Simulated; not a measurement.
Reactions of C$_{2}$H$_{8}$BGaOSi, SMILES `BC=CO[SiH2][GaH2]`.

Isolated molecules relaxed with PBE0-D4/def2-TZVP; ΔE leaves out vibrations. CBS: MP2 limit from def2 TZ/QZ plus the TZ coupled-cluster correction, frozen cores. This one scheme is used for every species. Double bonds are as drawn, so ΔE can hold a change between cis and trans. DFT in def2-TZVPP. For Br, Ga outer-core shells are correlated without core-valence functions, which leaves a few kJ/mol of doubt a bond. Scalar relativity is left out up to krypton. Each species was taken in one conformer, which may not be the lowest.

| reaction | PBE-D4 (eV) | r2SCAN-D4 (eV) | PBE0-D4 (eV) |
| --- | --- | --- | --- |
| `B/C=C\O[SiH2][GaH2]` + `PP` → `P[PH][GaH2]` + `B/C=C/O[SiH3]` | -0.56 | -0.64 | -0.58 |
| `B/C=C\O[SiH2][GaH2]` + NH₃ → `[NH2][GaH2]` + `B/C=C/O[SiH3]` | -0.46 | -0.60 | -0.49 |
| `B/C=C\O[SiH2][GaH2]` + HBr → `[GaH2][Br]` + `B/C=C/O[SiH3]` | -1.36 | -1.52 | -1.44 |
| `B/C=C\O[SiH2][GaH2]` + `O[SiH2][SiH3]` → `O[SiH]([SiH3])[GaH2]` + `B/C=C/O[SiH3]` | -0.20 | -0.21 | -0.20 |
| `B/C=C\O[SiH2][GaH2]` + `O[SiH](S)Cl` → `S[SiH](Cl)[O][GaH2]` + `B/C=C/O[SiH3]` | -0.83 | -0.99 | -0.88 |

Q: Give the CCSD(T)/CBS values in the same order. (Best estimate.)

A: the program gave: -0.63, -0.64, -1.52, -0.21, -1.04 eV.

Largest T1 diagnostic: 0.014, for `P[PH][GaH2]`.

Wall times of runs on species here: PBE0-D4/def2-TZVP vibrational analysis (11 runs), 3.5 s to 2.6 min each. They ran on 2 to 4 threads of various AMD EPYC and Arm Neoverse processors (where recorded), plus one NVIDIA H100 GPU for one of the runs. Some shared hosts and GPUs; development build.
